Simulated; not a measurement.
```yaml
crystal:
  periodic: [false, false, false]
  atoms:
    - {symbol: Sn, position_ang: [0.002520, 0.056140, -0.129176]}
    - {symbol: C, position_ang: [-0.585577, 0.059736, 2.075950]}
    - {symbol: C, position_ang: [0.940484, -0.116755, 2.989233]}
    - {symbol: H, position_ang: [-1.180214, 0.107567, 2.609793]}
    - {symbol: H, position_ang: [1.922518, -0.512812, 2.831588]}
    - {symbol: H, position_ang: [0.480926, 0.011477, 4.219781]}
    - {symbol: N, position_ang: [1.923290, 0.307363, -0.314728]}
    - {symbol: C, position_ang: [2.565533, 0.030289, -1.220883]}
    - {symbol: C, position_ang: [2.656711, 0.926318, -2.566432]}
    - {symbol: H, position_ang: [2.527636, 1.122739, 0.311177]}
    - {symbol: H, position_ang: [3.817652, -0.194002, -1.458908]}
    - {symbol: H, position_ang: [2.108101, -1.003781, -1.743792]}
    - {symbol: H, position_ang: [1.408858, 0.853372, -2.989703]}
    - {symbol: H, position_ang: [2.871775, 0.656087, -3.589452]}
    - {symbol: H, position_ang: [2.953097, 1.835341, -1.991191]}
    - {symbol: N, position_ang: [-1.426411, 1.340667, -1.142721]}
    - {symbol: C, position_ang: [-2.093099, 2.044512, -0.468316]}
    - {symbol: C, position_ang: [-1.579685, 3.174517, 0.528409]}
    - {symbol: H, position_ang: [-0.437134, 1.775079, -1.563629]}
    - {symbol: H, position_ang: [-2.994041, 2.469834, -0.847826]}
    - {symbol: H, position_ang: [-2.900047, 1.092813, 0.529601]}
    - {symbol: H, position_ang: [-0.981274, 2.622233, 1.358999]}
    - {symbol: H, position_ang: [-2.817155, 3.623249, 1.302174]}
    - {symbol: H, position_ang: [-1.444941, 4.215664, 0.208086]}
    - {symbol: N, position_ang: [-0.172857, -1.744500, -0.853105]}
    - {symbol: C, position_ang: [-0.242346, -3.020031, -0.295413]}
    - {symbol: C, position_ang: [-1.105016, -3.587408, 0.570823]}
    - {symbol: H, position_ang: [-1.223109, -1.768845, -1.311076]}
    - {symbol: H, position_ang: [-0.073083, -3.773183, -1.011699]}
    - {symbol: H, position_ang: [0.718968, -2.870886, 0.185074]}
    - {symbol: H, position_ang: [-1.653902, -2.649310, 1.751855]}
    - {symbol: H, position_ang: [-1.200532, -4.271732, 1.098782]}
    - {symbol: H, position_ang: [-2.283494, -3.293798, 0.370481]}
basis:
  gaussian: {orbitals: def2-mTZVPP}
magnetization: {spin_polarized: true, initial_magnetization: 2}
hamiltonian: {xc: {name: PBE0}, dispersion: d4}
scf: {omitted_lower_state_checks: [starts]}
```

```sh
$ dft run in.yaml --threads 2 --pin off --events-out ev --progress --plain --max-ram 32768MiB --backend cuda --devices 0, --max-vram 18GiB
```

Output, abridged:

```
Functional definition: PBE0
3580 factors; their error is unknown
mean field evaluation 1: about -18859.9647 eV, gradient 9.1e1 eV
mean field evaluation 2: about -18776.5101 eV, gradient 1.4e2 eV
mean field evaluation 4: about -18894.5631 eV, gradient 3.3e1 eV
mean field evaluation 8: about -18902.0125 eV, gradient 9.8e-1 eV
mean field evaluation 16: about -18902.0616 eV, gradient 4.1e-2 eV
mean field -18902.06159829 eV, -694.6379514596 hartree, gradient 3.0e-5 eV, S^2 2.013317; 0 other end points of the search recorded, 0 dependent functions left out
reference -18902.06164889 eV, -694.6379533191 hartree; 57, 55 occupied and 308, 310 virtual orbitals, 3580 factors
Total energy: -18902.92513719 eV, -694.6696859291 hartree
Checks for a lower state left out: starts
```

It took 12 s on 2 threads of AMD EPYC 7R13 on a shared host and a share (18 GiB) of an NVIDIA H100 80GB HBM3, peak host memory 1 GiB.

In the def2 sets Sn takes a core potential; there is no spin–orbit coupling.
